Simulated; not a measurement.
H₆B₂, singlet, at a GFN2-xTB geometry; the program with HF/cc-pVDZ.

The program was given this input:
Input:
```yaml
crystal:
  periodic: [false, false, false]
  atoms:
    - {symbol: B, position_ang: [0.90405671, 0.00013343, -0.00128492]}
    - {symbol: B, position_ang: [-0.90405671, -0.00013343, 0.00128492]}
    - {symbol: H, position_ang: [-0.00015442, 0.95045980, -0.00994557]}
    - {symbol: H, position_ang: [1.51159528, 0.01074595, 1.00347935]}
    - {symbol: H, position_ang: [1.50873984, -0.01030016, -1.00777209]}
    - {symbol: H, position_ang: [0.00015442, -0.95045980, 0.00994557]}
    - {symbol: H, position_ang: [-1.50873984, 0.01030016, 1.00777209]}
    - {symbol: H, position_ang: [-1.51159528, -0.01074595, -1.00347935]}
basis:
  gaussian:
    orbitals: cc-pVDZ
hamiltonian:
  xc: hf
magnetization: {spin_polarized: true}
```

Problem. Write the output that the program gives for this input, abridged.

Solution. 
```
Functional definition: HF
518 factors; integrals over basis functions are off by at most 7.0e-4 eV
mean field evaluation 1: about -1435.9880 eV, gradient 1.1e1 eV
mean field evaluation 2: about -1435.9882 eV, gradient 1.1e1 eV
mean field evaluation 4: about -1437.1245 eV, gradient 3.5e-1 eV
mean field evaluation 8: about -1437.1257 eV, gradient 1.2e-5 eV
mean field -1437.12567590 eV, -52.8133944704 hartree, gradient 1.2e-5 eV, S^2 0.000000; 0 other end points of the search recorded, 0 dependent functions left out
reference -1437.12567590 eV, -52.8133944704 hartree; 8, 8 occupied and 50, 50 virtual orbitals, 518 factors
Total energy: -1437.12567590 eV, -52.8133944704 hartree
```
